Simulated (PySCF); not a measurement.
## Dipole moment and polarisability of `COc1csc(=S)s1`

Species: C4H4OS3.
Cartesian coordinates in Å at the GFN2-xTB level; atoms count from 1:
```xyz
12
C4H4OS3 angstrom
C      1.968    0.877    0.523
O      1.401   -0.399    0.305
C      0.102   -0.462   -0.008
C     -0.537   -1.624   -0.229
S     -2.223   -1.553   -0.626
C     -2.380    0.183   -0.562
S     -3.769    0.983   -0.847
S     -0.878    0.995   -0.156
H      1.896    1.500   -0.373
H      1.479    1.390    1.357
H      3.013    0.697    0.764
H     -0.071   -2.588   -0.174
```

Level: B3LYP/def2-SVPD (PySCF), static field, nuclei fixed, core orbitals frozen in the response. The polarisability tensor in these axes (au):

```
x   157.43 -10.57  20.28
y   -10.57 120.26   0.43
z    20.28   0.43  74.94
```

Problem. Give the principal values, the mean and the anisotropy Δα = √{½[(α1 − α2)² + (α2 − α3)² + (α1 − α3)²]}.

Solution. Principal values 70.06, 118.07 and 164.50 au; mean 117.54 au = 17.42 Å³ = 19.38 × 10⁻⁴⁰ C²·m²/J; Δα = 81.78 au (70 % of the mean).

Problem. What is the dipole moment, and where does it point?

Solution. (4.56, -0.57, 1.07) D, 4.72 D in size, pointing from the negative to the positive side. Measured along this direction, the outermost atoms are S7 at the negative end and H11 at the positive end.

Problem. How large is μ²/3kT at 350 K beside α?

Solution. In Gaussian units μ²/3kT = 153.73 Å³ against 17.42 Å³, a ratio of 8.83; the Debye molar polarisation (4π/3)N_A(α + μ²/3kT) is 431.7 cm³/mol, leaving out the vibrational part.

Problem. Find the Langevin capture rate constant for H3+ (3.023 u) meeting this molecule (163.942 u), k = 2.342 × 10⁻⁹ cm³/s × √(α in Å³ / reduced mass in u).

Solution. The reduced mass is 2.97 u, so k = 5.67 × 10⁻⁹ cm³/s. The formula leaves out the permanent dipole, which adds to the capture rate.

Problem. Traceless (Buckingham) quadrupole moment about the centre of nuclear charge: eigenvalues?

Solution. -8.40, -2.97, 11.37 D·Å. The values depend on the origin, since the dipole doesn't vanish. The electronic extent ⟨r²⟩ about the same centre is 1646 bohr², a root-mean-square distance of 2.34 Å for the 84 electrons.

Problem. Molar refractivity from α?

Solution. Lorentz–Lorenz: R = (4π/3)N_A α = 2.5225 cm³/(mol·Å³) × 17.42 Å³ = 43.9 cm³/mol, in the limit of long wavelengths.

Geometry: GFN2-xTB, one conformer, isolated molecule.

The TDDFT B3LYP/def2-SVPD run behind this (12 atoms in its input) needed 40 s on one thread of Arm Neoverse V1, with a peak memory of 0.9 GiB. The host was shared with other jobs, which can slow a run.
